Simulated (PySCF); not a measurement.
PySCF job for BH3N, SMILES B[NH] (connectivity only; charge and spin as stated), charge -1, multiplicity 1, r2SCAN/def2-TZVPD. Geometry: PBE0-D3(BJ)/def2-TZVPD. The spin state was assumed, not searched. The isomer is the one that the SMILES or the coordinates give; other isomers of the formula were not compared.

```python
import numpy as np
from pyscf import gto, scf, dft, lo
from pyscf.data import radii
from pyscf.prop.polarizability import rks as pol

mol = gto.M(
    atom='''
    B    -0.02609858   -0.66616481    0.00000000
    N     0.15200304    0.69112022    0.00000000
    H     0.94350830   -1.43303954    0.00000000
    H    -1.12886942   -1.24622467    0.00000000
    H    -0.74816724    1.17224674    0.00000000
    ''',
    basis='def2-TZVPD',
    charge=-1,
    spin=0,
    symmetry=True,
    max_memory=1600,
    verbose=4,
)
mf = dft.RKS(mol, xc='r2scan').density_fit(auxbasis='def2-universal-jkfit')
mf.grids.level = 4
mf.conv_tol = 1e-10
mf.max_cycle = 100
mf.kernel()
mf.analyze()

# [left out here: the lines that compute and print the populations, bond orders and multipoles]
```

Program output:

```
PySCF version 2.14.0

[INPUT] verbose = 4
[INPUT] num. atoms = 5
[INPUT] num. electrons = 16
[INPUT] charge = -1
[INPUT] spin (= nelec alpha-beta = 2S) = 0
[INPUT] symmetry True subgroup None
[INPUT] Mole.unit = angstrom
[INPUT] Symbol           X                Y                Z      unit          X                Y                Z       unit  Magmom
[INPUT]  1 B     -0.026098580000  -0.666164810000   0.000000000000 AA   -0.049319168440  -1.258869044723   0.000000000000 Bohr   0.0
[INPUT]  2 N      0.152003040000   0.691120220000   0.000000000000 AA    0.287244115701   1.306027934949   0.000000000000 Bohr   0.0
[INPUT]  3 H      0.943508300000  -1.433039540000   0.000000000000 AA    1.782972283254  -2.708052256273   0.000000000000 Bohr   0.0
[INPUT]  4 H     -1.128869420000  -1.246224670000   0.000000000000 AA   -2.133254034197  -2.355023315976   0.000000000000 Bohr   0.0
[INPUT]  5 H     -0.748167240000   1.172246740000   0.000000000000 AA   -1.413831178972   2.215225289014   0.000000000000 Bohr   0.0

nuclear repulsion = 26.6322136654129
point group symmetry = Cs
symmetry origin: [2.51963483e-09 2.51963469e-09 0.00000000e+00]
symmetry axis x: [ 1.00000000e+00 -1.46107058e-09  0.00000000e+00]
symmetry axis y: [1.46107058e-09 1.00000000e+00 0.00000000e+00]
symmetry axis z: [0. 0. 1.]
num. orbitals of irrep A' = 71
num. orbitals of irrep A" = 30
number of shells = 41
number of NR pGTOs = 137
number of NR cGTOs = 101
basis = def2-TZVPD
ecp = {}


******** <class 'pyscf.df.df_jk.DFSymAdaptedRKS'> ********
method = DFSymAdaptedRKS
initial guess = minao
damping factor = 0
level_shift factor = 0
DIIS = <class 'pyscf.scf.diis.CDIIS'>
diis_start_cycle = 1
diis_space = 8
diis_damp = 0
SCF conv_tol = 1e-10
SCF conv_tol_grad = None
SCF max_cycles = 100
direct_scf = False
XC library pyscf.dft.libxc version 7.1.2
    S. Lehtola, C. Steigemann, M. J. T. Oliveira, and M. A. L. Marques,  SoftwareX 7, 1–5 (2018)
XC functionals = r2scan
    J. W. Furness, A. D. Kaplan, J. Ning, J. P. Perdew, and J. Sun,  J. Phys. Chem. Lett. 11, 8208–8215 (2020)
    J. W. Furness, A. D. Kaplan, J. Ning, J. P. Perdew, and J. Sun,  J. Phys. Chem. Lett. 11, 9248–9248 (2020)
    J. W. Furness, A. D. Kaplan, J. Ning, J. P. Perdew, and J. Sun,  J. Phys. Chem. Lett. 11, 8208–8215 (2020)
    J. W. Furness, A. D. Kaplan, J. Ning, J. P. Perdew, and J. Sun,  J. Phys. Chem. Lett. 11, 9248–9248 (2020)
radial grids:
    Treutler-Ahlrichs [JCP 102, 346 (1995); DOI:10.1063/1.469408] (M4) radial grids

becke partition: Becke, JCP 88, 2547 (1988); DOI:10.1063/1.454033
pruning grids: <function nwchem_prune>
grids dens level: 4
symmetrized grids: True
atomic radii adjust function: <function treutler_atomic_radii_adjust>
small_rho_cutoff = 0
Freeze 0 electrons in irreps []
    16 free electrons in irreps A' A"
Set gradient conv threshold to 1e-05
Initial guess from minao.
tot grids = 103104
init E= -81.2348609876592
HOMO (A') = -0.306512906309706  LUMO (A") = -0.0753226876688429  gap/eV = 6.29101
cycle= 1 E= -81.2620943395482  delta_E= -0.0272  |g|= 0.669  |ddm|= 1.55
HOMO (A') = 0.182926045210184  LUMO (A') = 0.210468101419496  gap/eV = 0.74946
cycle= 2 E= -79.5076866859995  delta_E= 1.75  |g|= 2.05  |ddm|=  130
HOMO (A') = -0.0141211151614744  LUMO (A') = 0.150791934381022  gap/eV = 4.48751
cycle= 3 E= -81.363823042733  delta_E= -1.86  |g|= 0.319  |ddm|=  130
HOMO (A') = 0.000998231104164304  LUMO (A') = 0.155699562628525  gap/eV = 4.20964
cycle= 4 E= -81.3893638419551  delta_E= -0.0255  |g|= 0.15  |ddm|= 0.439
HOMO (A') = 0.0281907495621407  LUMO (A') = 0.165030156905051  gap/eV = 3.72359
cycle= 5 E= -81.3968770849732  delta_E= -0.00751  |g|= 0.0182  |ddm|= 0.417
HOMO (A') = 0.0254088977634392  LUMO (A') = 0.164801437077966  gap/eV = 3.79306
cycle= 6 E= -81.3969930013896  delta_E= -0.000116  |g|= 0.00476  |ddm|= 0.0685
HOMO (A') = 0.0247162685164071  LUMO (A') = 0.164674416937849  gap/eV = 3.80846
cycle= 7 E= -81.3969998903968  delta_E= -6.89e-06  |g|= 0.00117  |ddm|= 0.0167
HOMO (A') = 0.0245827330614112  LUMO (A') = 0.164607288832842  gap/eV = 3.81026
cycle= 8 E= -81.3970003020303  delta_E= -4.12e-07  |g|= 0.000215  |ddm|= 0.00436
HOMO (A') = 0.0245571287370439  LUMO (A') = 0.164603151313251  gap/eV = 3.81085
cycle= 9 E= -81.3970003209805  delta_E= -1.9e-08  |g|= 4.75e-05  |ddm|= 0.00163
HOMO (A') = 0.0245408112076966  LUMO (A') = 0.164597770402333  gap/eV = 3.81114
cycle= 10 E= -81.39700032184  delta_E= -8.6e-10  |g|= 8.97e-06  |ddm|= 0.000426
HOMO (A') = 0.0245396763439363  LUMO (A') = 0.164597214428131  gap/eV = 3.81116
cycle= 11 E= -81.3970003218757  delta_E= -3.57e-11  |g|= 1.54e-06  |ddm|= 0.0001
HOMO (A') = 0.0245402942281636  LUMO (A') = 0.164597266268457  gap/eV = 3.81114
Extra cycle  E= -81.3970003218745  delta_E= 1.19e-12  |g|= 3.11e-06  |ddm|= 1.5e-05
converged SCF energy = -81.3970003218745
**** SCF Summaries ****
Total Energy =                         -81.397000321874486
Nuclear Repulsion Energy =              26.632213665412852
[...]
MO #40 (A" #11), energy= 0.821103310779692 occ= 0
MO #41 (A' #30), energy= 0.840294918593079 occ= 0
MO #42 (A' #31), energy= 0.86816831851597 occ= 0
MO #43 (A" #12), energy= 0.87726360820165 occ= 0
MO #44 (A" #13), energy= 0.921453181184755 occ= 0
MO #45 (A' #32), energy= 0.933649930303957 occ= 0
MO #46 (A' #33), energy= 0.957178087034523 occ= 0
MO #47 (A' #34), energy= 1.02685363546063 occ= 0
MO #48 (A' #35), energy= 1.11321633567411 occ= 0
MO #49 (A' #36), energy= 1.20086197166483 occ= 0
MO #50 (A' #37), energy= 1.20344976968388 occ= 0
MO #51 (A' #38), energy= 1.35080628343898 occ= 0
MO #52 (A" #14), energy= 1.35295114049655 occ= 0
MO #53 (A' #39), energy= 1.48471042286785 occ= 0
MO #54 (A" #15), energy= 1.53794921735712 occ= 0
MO #55 (A' #40), energy= 1.60037341992892 occ= 0
MO #56 (A' #41), energy= 1.63059086165055 occ= 0
MO #57 (A" #16), energy= 1.64231014037338 occ= 0
MO #58 (A' #42), energy= 1.7141214460279 occ= 0
MO #59 (A" #17), energy= 1.82759717811191 occ= 0
MO #60 (A" #18), energy= 1.87790016689899 occ= 0
MO #61 (A' #43), energy= 1.97819019961186 occ= 0
MO #62 (A' #44), energy= 2.08020988937962 occ= 0
MO #63 (A' #45), energy= 2.15262308076032 occ= 0
MO #64 (A' #46), energy= 2.17290069909531 occ= 0
MO #65 (A" #19), energy= 2.18084765351333 occ= 0
MO #66 (A' #47), energy= 2.25397040425975 occ= 0
MO #67 (A" #20), energy= 2.29399318080367 occ= 0
MO #68 (A' #48), energy= 2.34049076098479 occ= 0
MO #69 (A' #49), energy= 2.34836644025576 occ= 0
MO #70 (A" #21), energy= 2.3907200616865 occ= 0
MO #71 (A' #50), energy= 2.44110561751311 occ= 0
MO #72 (A" #22), energy= 2.4887038334533 occ= 0
MO #73 (A' #51), energy= 2.49761954355694 occ= 0
MO #74 (A" #23), energy= 2.60817877574434 occ= 0
MO #75 (A' #52), energy= 2.62819374428988 occ= 0
MO #76 (A' #53), energy= 2.77061007992988 occ= 0
MO #77 (A" #24), energy= 2.77785168669067 occ= 0
MO #78 (A" #25), energy= 2.89568081625016 occ= 0
MO #79 (A' #54), energy= 2.95925894532664 occ= 0
MO #80 (A' #55), energy= 3.09903718694787 occ= 0
MO #81 (A' #56), energy= 3.13366437580108 occ= 0
MO #82 (A' #57), energy= 3.24927182482927 occ= 0
MO #83 (A' #58), energy= 3.3310056409654 occ= 0
MO #84 (A' #59), energy= 3.41412163410194 occ= 0
MO #85 (A' #60), energy= 3.57843323392213 occ= 0
MO #86 (A' #61), energy= 3.70714956946784 occ= 0
MO #87 (A' #62), energy= 3.81156719809648 occ= 0
MO #88 (A" #26), energy= 4.48296414526066 occ= 0
MO #89 (A' #63), energy= 4.70460743456565 occ= 0
MO #90 (A" #27), energy= 4.72130096510497 occ= 0
MO #91 (A" #28), energy= 4.90644452369565 occ= 0
MO #92 (A' #64), energy= 5.07272834173777 occ= 0
MO #93 (A" #29), energy= 5.10173399813414 occ= 0
MO #94 (A' #65), energy= 5.20453047838805 occ= 0
MO #95 (A' #66), energy= 5.25563511139821 occ= 0
MO #96 (A" #30), energy= 5.34750325617344 occ= 0
MO #97 (A' #67), energy= 5.40740696259509 occ= 0
MO #98 (A' #68), energy= 5.60730417685186 occ= 0
MO #99 (A' #69), energy= 6.04457685904248 occ= 0
MO #100 (A' #70), energy= 15.0728199370216 occ= 0
MO #101 (A' #71), energy= 32.2428360991813 occ= 0
 ** Mulliken pop on meta-lowdin orthogonal AOs  **
 ** Mulliken pop  **
pop of  0 B 1s            1.99974
pop of  0 B 2s            0.86056
pop of  0 B 3s            0.00395
pop of  0 B 4s            0.00090
pop of  0 B 5s            0.00219
pop of  0 B 6s            0.00137
pop of  0 B 2px           0.90951
pop of  0 B 2py           0.80799
pop of  0 B 2pz           0.64779
pop of  0 B 3px           0.00244
pop of  0 B 3py           0.00867
pop of  0 B 3pz           0.00535
pop of  0 B 4px           0.00192
pop of  0 B 4py           0.00193
pop of  0 B 4pz           0.00239
pop of  0 B 3dxy          0.00430
pop of  0 B 3dyz          0.00368
pop of  0 B 3dz^2         0.00057
pop of  0 B 3dxz          0.00001
pop of  0 B 3dx2-y2       0.00118
pop of  0 B 4dxy          0.00096
pop of  0 B 4dyz          0.00019
pop of  0 B 4dz^2         0.00020
pop of  0 B 4dxz          0.00003
pop of  0 B 4dx2-y2       0.00016
pop of  0 B 5dxy          0.01151
pop of  0 B 5dyz          0.00236
pop of  0 B 5dz^2         0.00050
pop of  0 B 5dxz          0.00000
pop of  0 B 5dx2-y2       0.00085
pop of  0 B 4f-3          0.00043
pop of  0 B 4f-2          0.00004
pop of  0 B 4f-1          0.00047
pop of  0 B 4f+0          0.00014
pop of  0 B 4f+1          0.00027
pop of  0 B 4f+2          0.00000
pop of  0 B 4f+3          0.00014
pop of  1 N 1s            1.99993
pop of  1 N 2s            1.45063
pop of  1 N 3s            0.01307
pop of  1 N 4s            0.00265
pop of  1 N 5s            0.00096
pop of  1 N 6s            0.00021
pop of  1 N 2px           1.42268
pop of  1 N 2py           1.40168
pop of  1 N 2pz           1.31735
pop of  1 N 3px           0.00995
pop of  1 N 3py           0.00648
pop of  1 N 3pz           0.00751
pop of  1 N 4px           0.00109
pop of  1 N 4py           0.00040
pop of  1 N 4pz           0.00059
pop of  1 N 3dxy          0.00082
pop of  1 N 3dyz          0.00008
pop of  1 N 3dz^2         0.00295
pop of  1 N 3dxz          0.00146
pop of  1 N 3dx2-y2       0.00233
pop of  1 N 4dxy          0.00054
pop of  1 N 4dyz          0.00047
pop of  1 N 4dz^2         0.00037
pop of  1 N 4dxz          0.00022
pop of  1 N 4dx2-y2       0.00013
pop of  1 N 5dxy          0.00183
pop of  1 N 5dyz          0.00068
pop of  1 N 5dz^2         0.00004
pop of  1 N 5dxz          0.00001
pop of  1 N 5dx2-y2       0.00008
pop of  1 N 4f-3          0.00078
pop of  1 N 4f-2          0.00002
pop of  1 N 4f-1          0.00021
pop of  1 N 4f+0          0.00009
pop of  1 N 4f+1          0.00020
pop of  1 N 4f+2          0.00000
pop of  1 N 4f+3          0.00005
pop of  2 H 1s            1.08995
pop of  2 H 2s            0.00091
pop of  2 H 3s            0.00077
pop of  2 H 2px           0.00025
pop of  2 H 2py           0.00032
pop of  2 H 2pz           0.00015
pop of  2 H 3px           0.00095
pop of  2 H 3py           0.00234
pop of  2 H 3pz           0.00024
pop of  3 H 1s            1.11070
pop of  3 H 2s            0.00198
pop of  3 H 3s            0.00103
pop of  3 H 2px           0.00013
pop of  3 H 2py           0.00044
pop of  3 H 2pz           0.00027
pop of  3 H 3px           0.00146
pop of  3 H 3py           0.00097
pop of  3 H 3pz           0.00038
pop of  4 H 1s            0.82441
pop of  4 H 2s            0.00680
pop of  4 H 3s            0.00276
pop of  4 H 2px           0.00441
pop of  4 H 2py           0.00161
pop of  4 H 2pz           0.00595
pop of  4 H 3px           0.00476
pop of  4 H 3py           0.00022
pop of  4 H 3pz           0.00254
 [note: PySCF takes these on meta-Lowdin orbitals]
 ** Mulliken atomic charges  **
charge of    0B =     -0.28471
charge of    1N =     -0.64857
charge of    2H =     -0.09589
charge of    3H =     -0.11737
charge of    4H =      0.14654

WARN: System has nonzero charge -1; the dipole moment is origin-dependent.
Location of origin: [0. 0. 0.]

Dipole moment(X, Y, Z, Debye): -1.27671,  0.42522,  0.00000
Mulliken charges [-0.3831 -0.5356 -0.0863 -0.0917  0.0968] spin [0. 0. 0. 0. 0.]
lowdin charges [-0.6556 -0.1218 -0.0632 -0.0606 -0.0987] spin [0. 0. 0. 0. 0.]
meta_lowdin charges [-0.2847 -0.6486 -0.0959 -0.1174  0.1465] spin [0. 0. 0. 0. 0.]
IAO charges [-0.214  -0.7534 -0.0989 -0.1273  0.1936] spin [0. 0. 0. 0. 0.]
bond order B1-N2: Mayer 1.751, Wiberg (Lowdin) 2.491
bond order B1-H3: Mayer 0.992, Wiberg (Lowdin) 0.926
bond order N2-H3: Mayer -0.034, Wiberg (Lowdin) 0.256
bond order B1-H4: Mayer 0.887, Wiberg (Lowdin) 0.913
bond order N2-H4: Mayer 0.076, Wiberg (Lowdin) 0.248
bond order H3-H4: Mayer 0.015, Wiberg (Lowdin) 0.165
bond order B1-H5: Mayer 0.091, Wiberg (Lowdin) 0.375
bond order N2-H5: Mayer 0.934, Wiberg (Lowdin) 1.210
dipole / D [-1.2767  0.4252  0.    ] traceless quadrupole (Buckingham) / D A [[ 0.7379 -3.7425  0.    ]
 [-3.7425 -4.1472  0.    ]
 [ 0.      0.      3.4093]]
ESP charges [ 0.2658 -1.0719 -0.211  -0.282   0.2991]
Isotropic polarizability 44.7172844746
Polarizability anisotropy 12.655224271
```

Self-consistency was reached.

Cost: roughly 30 core-seconds.
